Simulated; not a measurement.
C2H8BNS, SMILES `CBSCN`, relaxed with RKS PBE0-D4/def2-TZVP from a PBE-D4/def2-SVP geometry. The force threshold is 0.005 eV/Å; the program also tests the step.

The species carries charge 0 and has multiplicity 1.

Start:

```xyz
13

C    -1.735    1.254   -1.288
B    -0.519    0.506   -0.632
S    -0.713   -1.086    0.138
C     1.064   -1.486    0.737
N     1.727   -0.533    1.555
H    -2.708    0.729   -1.217
H    -1.513    1.437   -2.364
H    -1.846    2.266   -0.839
H     0.596    1.012   -0.643
H     1.644   -1.677   -0.187
H     0.932   -2.447    1.272
H     1.199   -0.328    2.412
H     1.872    0.352    1.056
```

| step | energy (eV) | largest force (eV/Å) | largest move (Å) |
| --- | --- | --- | --- |
| 1 | -15199.8940 | 0.613 | 0.000 |
| 2 | -15199.9488 | 0.435 | 0.036 |
| 3 | -15199.9576 | 0.212 | 0.047 |
| 4 | -15199.9628 | 0.178 | 0.113 |
| 5 (rejected) | -15199.9627 | 0.089 | 0.048 |
| 6 | -15199.9654 | 0.070 | 0.024 |
| 7 | -15199.9668 | 0.042 | 0.038 |
| 8 | -15199.9679 | 0.069 | 0.060 |
| 9 | -15199.9684 | 0.048 | 0.020 |
| 10 (rejected) | -15199.9679 | 0.120 | 0.056 |
| 11 | -15199.9689 | 0.021 | 0.027 |
| 12 | -15199.9691 | 0.015 | 0.029 |
| 13 | -15199.9691 | 0.011 | 0.016 |
| 14 | -15199.9691 | 0.006 | 0.008 |
| 15 | -15199.9691 | 0.004 | 0.004 |

End:

```xyz
13

C    -1.732    1.243   -1.305
B    -0.498    0.482   -0.729
S    -0.695   -0.959    0.278
C     1.052   -1.406    0.712
N     1.710   -0.581    1.669
H    -2.700    0.815   -1.040
H    -1.661    1.289   -2.398
H    -1.711    2.287   -0.970
H     0.622    0.857   -0.953
H     1.612   -1.412   -0.223
H     0.991   -2.431    1.081
H     1.210   -0.553    2.548
H     1.800    0.369    1.330
```

It took 41 s on 4 threads of an Arm Neoverse V2 on a shared host, with 0.56 GiB of host memory at the peak.
